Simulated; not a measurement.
Reactions of CH7ClSiSn, SMILES `[CH3][SnH2][SiH2]Cl`.

Gas-phase electronic energies from the program, PBE0-D4/def2-TZVP geometries. CCSD(T)/CBS adds triple-zeta CCSD(T) − MP2 to the extrapolated MP2 energy (def2 sets, frozen cores). This one scheme is used for every species. Double bonds are as drawn, so ΔE can hold a change between cis and trans. DFT in def2-TZVPP. B3LYP here is the variant with VWN-RPA as its local correlation; programs differ in this. Elements past krypton have def2 core potentials. For Br, Ga, Ge, Sn outer-core shells are correlated without core-valence functions, which leaves a few kJ/mol of doubt a bond. Scalar relativity is left out up to krypton. One conformer a species, not always the lowest.

| reaction | B2PLYP (kJ/mol) | B3LYP-D4 (kJ/mol) | ωB97M-V (kJ/mol) | ωB97X-V (kJ/mol) | CCSD(T)/CBS(def2) (kJ/mol) |
| --- | --- | --- | --- | --- | --- |
| `[CH3][SnH2][SiH2]Cl` + `O=C/C=C\O` → `[CH3][SnH2][CH]=O` + `O/C=C/[SiH2]Cl` | 86 | 91 | 83 | 87 | 81 |
| `[CH3][SnH2][SiH2]Cl` + `[SiH3][CH2][GaH][SH]` → `[CH3][SnH2][SiH2]S` + `[SiH3][CH2][GaH][Cl]` | 4 | 5 | 5 | 4 | 6 |
| `[CH3][SnH2][SiH2]Cl` + `N[SiH](O)Br` → `CO[SiH](N)Br` + `Cl[SiH2][SnH3]` | 79 | 74 | 78 | 74 | 88 |
| `[CH3][SnH2][SiH2]Cl` + `C=C[NH][GeH3]` → `C=C[N]([GeH3])[SiH2]Cl` + `[CH3][SnH3]` | -45 | -45 | -50 | -46 | -48 |
| `[CH3][SnH2][SiH2]Cl` + `B[CH2][Zn][CH3]` → `[CH3][Zn][SiH2]Cl` + `B[CH2][SnH2][CH3]` | 23 | 22 | 21 | 22 | 20 |
| `[CH3][SnH2][SiH2]Cl` + CH₄ → `C[SiH2][SnH2][CH3]` + HCl | 103 | 103 | 101 | 101 | 100 |
| `[CH3][SnH2][SiH2]Cl` + `[CH3][AlH2]` → `[CH3][SnH2][CH2][AlH2]` + `[SiH3]Cl` | 26 | 33 | 27 | 28 | 21 |
| `[CH3][SnH2][SiH2]Cl` + `BNC` → `BN(C)[SiH2]Cl` + `[CH3][SnH3]` | -24 | -21 | -28 | -25 | -23 |
| `[CH3][SnH2][SiH2]Cl` + `F[SiH](F)S` → `F[SiH](F)S[SiH2]Cl` + `[CH3][SnH3]` | -39 | -40 | -44 | -42 | -38 |
| `[CH3][SnH2][SiH2]Cl` + `[AlH2][O]C[SiH3]` → `[CH3][SnH2][O][AlH2]` + `[SiH3]C[SiH2]Cl` | -140 | -129 | -139 | -137 | -146 |

Largest T1 diagnostic: 0.018, for `O=C/C=C\O`.

Wall-clock times of runs on species here (2 to 14 atoms): PBE0-D4/def2-TZVPP single point (29 runs), 0.2 to 9 s each on 2 to 4 threads, plus one NVIDIA H100 GPU for 2 of the runs; B97M-V/def2-TZVPP single point (17 runs), 0.7 to 16 s each on 2 to 4 threads; PBE0-D4/def2-TZVP relaxation (29 runs), 0.65 s to 2.4 min each on 2 to 4 threads, plus one NVIDIA H100 GPU for 3 of the runs; CCSD(T)/def2-TZVPP single point (27 runs), 0.25 s to 9.1 min each on 2 to 4 threads, plus one NVIDIA H100 GPU for 3 of the runs. They ran on various AMD EPYC, Arm Neoverse and Intel Xeon processors (where recorded). Some hosts and some GPUs were shared, and the program was a development build.
